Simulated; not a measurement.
The numbers below are computed, except where a source is named.
Question: Fr XVIII, 70 electrons, occupied as [Xe] 4f14 5d2. Level of theory: scalar-relativistic Kohn-Sham, LB94 model potential, spin-polarised, spherical densities, finite nucleus; open shells are filled with parallel spins first (spin-orbit coupling, left out, can overturn this in heavy ions); Fermi nuclear charge, rms radius 5.6951 fm (a radial shooting solver on a logarithmic mesh with Libxc functionals). Some entries of the table are withheld. Estimate them.

orbital,occ.,eigenvalue (hartree),r(max) (bohr)
1s down,1,-3748.132,0.008947
1s up,1,-3748.131,0.008947
2s up,1,-697.4577,0.05248
2s down,1,-697.4525,0.05248
2p up,3,-592.1361,0.04421
2p down,3,-592.1325,0.04421
3s up,1,-182.2178,0.1482
3s down,1,-182.2120,0.1482
3p up,3,-152.5166,0.1495
3p down,3,-152.5105,0.1496
3d up,5,-124.4445,0.1219
3d down,5,-124.4336,0.1219
4s up,1,-53.85577,0.3313
4s down,1,-53.84112,0.3313
4p up,3,-44.14024,0.3515
4p down,3,-44.12975,0.3516
4d up,5,-33.57599,0.3555
4d down,5,-33.56911,0.3556
4f up,7,-22.10197,0.3119
4f down,7,-22.09876,0.3120
5s down,1,-20.51880,(1)
5s up,1,-20.51017,(2)
5p up,3,-17.37437,0.7572
5p down,3,-17.37038,0.7561
5d up,2,-13.78163,0.8442
5d down,0,-13.76437,0.8423

Answer: 
(1) 5s down r(max) (bohr): 0.6884
(2) 5s up r(max) (bohr): 0.6890

Timing: the calculation behind this needed 0.39 s of wall time on one thread (processor not recorded).
